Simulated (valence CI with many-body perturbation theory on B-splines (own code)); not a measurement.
## Xe XLVIII: what the settings do

Computed by relativistic CI+MBPT: five valence electrons over a frozen Dirac-Fock core [He], radial functions for each j: 6 s, 6 p, 5 d, 3 f, 1 g, with the one-electron correlation potential Σ1 (screened to all orders), the two-electron term Σ2, the three-electron term Σ3, Breit, model QED; selected single and double excitations, second order for the rest, scaled by the run's own slope (own B-spline code, finite nucleus).

The last digits are not significant, and no measured levels were compared; by estimate large intervals hold to a few tenths of a per cent, small ones and those within an open d or f shell to about a per cent. Among the levels kept, up to 1900 cm⁻¹ of a level comes from second order outside the variational space, and about a tenth of that is noise between levels of different J, which matters for small intervals.

The reference run has the lowest level (2s^2 2p1/2^2 2p3/2) J=3/2 and an ionisation energy of 8381.76 eV. Its largest variational space holds 9999 state functions.

Levels are named by their leading jj configuration (3d3/2^4 stands for four electrons in 3d with j = 3/2), which in mixed levels can hold well under half, so a name can repeat and another be missing. Letters in brackets count levels of one name in rising energy.

Changed runs:
A. shift of the energy in Σ1 (hartree) 0 → -22.533
B. Davidson tolerance 2e-05 → 0.001
C. Breit term on → off
D. start configuration 2s2 2p3 → 2s2 3p3 (bad on purpose)

Excitation energies of the reference run in cm⁻¹, and shifts in cm⁻¹:

```
                       Level  Reference       A  B       C
  (2s^2 2p1/2 2p3/2^2) J=3/2    2599180    -7.3  0  +41306
  (2s^2 2p1/2 2p3/2^2) J=5/2    2760720    -7.3  0  +71327
  (2s^2 2p1/2 2p3/2^2) J=1/2    3012580    -7.4  0  +34335
  (2s 2p1/2^2 2p3/2^2) J=5/2    4357550    +8.6  0  +14763
  (2s 2p1/2^2 2p3/2^2) J=1/2    4911430    +8.4  0  -14022
  (2s 2p1/2^2 2p3/2^2) J=3/2    4924060    +8.5  0   +5583
        (2s^2 2p3/2^3) J=3/2    5621290     -15  0  +87219
(2s 2p1/2 2p3/2^3) J=3/2 [a]    7120250    +1.4  0  +40233
    (2s 2p1/2 2p3/2^3) J=5/2    7382160    +1.4  0  +69232
    (2s 2p1/2 2p3/2^3) J=1/2    7678400    +1.2  0  +39504
(2s 2p1/2 2p3/2^3) J=3/2 [b]    7768750    +1.3  0  +56952
     (2p1/2^2 2p3/2^3) J=3/2    9712850     +17  0   +1805
      Ionisation energy (eV)    8381.76  -0.004  0   +5.38
```

No effect on these energies: B.

Run D: It gave no result: the start configuration must fill the lowest shells above the core. The program said: "3p is not the lowest shell of its kind above the core".

Timing: 3 of the runs behind this took 14 to 15 s of wall time each, on one thread of Arm Neoverse V1. The hosts were shared, so the times are rough.
